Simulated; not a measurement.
The numbers below are computed, except where a source is named.
Ionisation ladder of nobelium, from No44+ to No65+. Each ion is in the ground configuration listed by NIST, and IE = E(next ion) - E(this ion). Level of theory: Dirac Kohn-Sham, PBE, spin-unpolarised, spherical densities, finite nucleus; open shells fill j = l - 1/2 first; Fermi nuclear charge, rms radius 5.9 fm (estimated from 0.836 A^(1/3) + 0.57 fm) (a radial shooting solver on a logarithmic mesh with Libxc functionals).

| species | configuration | E (hartree) | IE, Delta-SCF (eV) | <r> HOMO (bohr) | IE, NIST (eV) | kind | error (eV) |
|---|---|---|---|---|---|---|---|
| No44+ | [Kr] 4d10 4f12 | -35652.3725 | 2235.9 | 0.278 | 2110 | theory | +125.9 |
| No45+ | [Kr] 4d10 4f11 | -35570.2058 | 2315.8 | 0.276 | 2200 | theory | +115.8 |
| No46+ | [Kr] 4d10 4f10 | -35485.1013 | 2396.8 | 0.274 | 2290 | theory | +106.8 |
| No47+ | [Kr] 4d10 4f9 | -35397.0213 | 2478.8 | 0.272 | 2380 | theory | +98.8 |
| No48+ | [Kr] 4d10 4f8 | -35305.9284 | 2561.8 | 0.269 | 2470 | theory | +91.8 |
| No49+ | [Kr] 4d10 4f7 | -35211.7853 | 2645.8 | 0.267 | 2570 | theory | +75.8 |
| No50+ | [Kr] 4d10 4f6 | -35114.5551 | 2758.2 | 0.261 | 2680 | theory | +78.2 |
| No51+ | [Kr] 4d10 4f5 | -35013.1927 | 2845.3 | 0.259 | 2760 | theory | +85.3 |
| No52+ | [Kr] 4d10 4f4 | -34908.6302 | 2933.4 | 0.257 | 2860 | theory | +73.4 |
| No53+ | [Kr] 4d10 4f3 | -34800.8306 | 3022.5 | 0.255 | 2950 | theory | +72.5 |
| No54+ | [Kr] 4d10 4f2 | -34689.7574 | 3112.5 | 0.253 | 3050 | theory | +62.5 |
| No55+ | [Kr] 4d10 4f1 | -34575.3741 | 3203.6 | 0.251 | 3140 | theory | +63.6 |
| No56+ | [Kr] 4d10 | -34457.6448 | 3629.2 | 0.277 | 3627 | theory | +2.2 |
| No57+ | [Kr] 4d9 | -34324.2743 | 3712.4 | 0.276 | 3705 | theory | +7.4 |
| No58+ | [Kr] 4d8 | -34187.8459 | 3796.2 | 0.274 | 3790 | theory | +6.2 |
| No59+ | [Kr] 4d7 | -34048.3390 | 3880.5 | 0.273 | 3878 | theory | +2.5 |
| No60+ | [Kr] 4d6 | -33905.7336 | 3965.4 | 0.272 | 3962 | theory | +3.4 |
| No61+ | [Kr] 4d5 | -33760.0096 | 4050.7 | 0.270 | 4045 | theory | +5.7 |
| No62+ | [Kr] 4d4 | -33611.1476 | 4240.0 | 0.261 | 4234 | theory | +6.0 |
| No63+ | [Kr] 4d3 | -33455.3308 | 4328.9 | 0.260 | 4320 | theory | +8.9 |
| No64+ | [Kr] 4d2 | -33296.2480 | 4418.3 | 0.259 | 4413 | theory | +5.3 |
| No65+ | [Kr] 4d1 | -33133.8800 | 4508.1 | 0.258 | 4500 | theory | +8.1 |

Reference values: NIST Atomic Spectra Database (exp. = measured, semi-emp. = semi-empirical, theory = theoretical value adopted there). The ionisation energy per charge of the ion left behind rises most, in proportion, at No56+ ([Kr] 4d10), from 57.207 to 63.670 eV. Spin polarisation and multiplet splitting are left out, so open shells lie too high by an amount that depends on their filling.

Beside tabulated values, note that spin-unpolarised runs miss the spin-polarisation part of the exchange energy of open shells.

Cost: 23 timed runs behind this needed 0.1 to 0.13 s of wall time each (median 0.12 s), on one thread (processor not recorded).
